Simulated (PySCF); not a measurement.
# Calibrating a computed gas-phase basicity (−ΔG)

Energies: ωB97X-D3(BJ)/def2-TZVP (PySCF, density fitting, integration grid level 2) on PBE0-D3(BJ)/def2-SVP structures. Thermal corrections: GFN2-xTB frequencies, unscaled, ideal gas at 298.15 K and 1 bar, quasi-RRHO entropy. These were taken at the GFN2-xTB minima.

| molecule | computed / kJ/mol | measured / kJ/mol |
| --- | --- | --- |
| 2,2,2-trifluoro-N,N-dimethylacetamide, `CN(C)C(=O)C(F)(F)F` (C4H6F3NO) | 827 | 818 |
| 4-(trifluoromethyl)pyridine, `FC(F)(F)c1ccncc1` (C6H4F3N) | 879 | ? |
| 1,4-dimethylpyrazole, `Cc1cnn(C)c1` (C5H8N2) | 916 | 897 |
| N,N-dimethylaniline, `CN(C)c1ccccc1` (C8H11N) | 923 | 909 |
| isopropenyloxytrimethylsilane, `C=C(C)O[Si](C)(C)C` (C6H14OSi) | 933 | 898 |
| `Cc1nccn1C` (C5H8N2) | 971 | 953 |

Task: Fit a straight line to the complete rows and predict the measured value of 4-(trifluoromethyl)pyridine, `FC(F)(F)c1ccncc1` (C6H4F3N).

Result: measured = 68.0 + 0.9048·computed (5 points, rms 7 kJ/mol, correlation 0.985). At 879 this gives 863 kJ/mol; the measured value is 862 kJ/mol, so the fit is off by 1.

Measured values: NIST Chemistry WebBook, evaluated or the median of agreeing entries.

isopropenyloxytrimethylsilane: the gap is larger than usual, and may come from another state, site, conformer or species, from the functional or basis, or from an outlying measurement.

(4-(trifluoromethyl)pyridine) Run with `OMP_NUM_THREADS=1 python redox_run.py task.json out` on 1 thread of Arm Neoverse V1, a shared host. Structures, frequencies and single points: 6.3 min of wall time.
